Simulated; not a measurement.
The numbers below are computed, except where a source is named.
Question: All-electron atom: neutral astatine in [Xe] 4f14 5d10 6s1 6p6 (not the ground configuration). Level of theory: Dirac Kohn-Sham, Wu-Cohen GGA, spin-unpolarised, spherical densities, point nucleus (a radial shooting solver on a logarithmic mesh with Libxc functionals).

Spin-orbit splittings of the eigenvalues, e(l+1/2) - e(l-1/2), with zeta = 2 splitting/(2l+1) and mean radii in bohr:

| shell | occ. | splitting (eV) | zeta (eV) | <r> j=l-1/2 | <r> j=l+1/2 |
|---|---|---|---|---|---|
| 2p | 6 | 2601 | 1734 | 0.05196 | 0.06126 |
| 3p | 6 | 586.3 | 390.9 | 0.1559 | 0.1728 |
| 3d | 10 | 123.2 | 49.30 | 0.1498 | 0.1549 |
| 4p | 6 | ? | ? | 0.3632 | 0.3983 |
| 4d | 10 | 27.30 | 10.92 | 0.4001 | 0.4111 |
| 4f | 14 | 6.494 | 1.855 | 0.4149 | 0.4208 |
| 5p | 6 | 29.91 | 19.94 | 0.8343 | 0.9200 |
| 5d | 10 | 3.937 | 1.575 | 1.100 | 1.137 |
| 6p | 6 | 3.138 | 2.092 | 2.331 | 2.687 |

Estimate the 4p splitting.

Answer: 146.5 eV (zeta = 97.65 eV).

The calculation behind this took 0.23 s of wall time on one thread of Intel Xeon Platinum 8488C. The host was shared, so the time is rough.
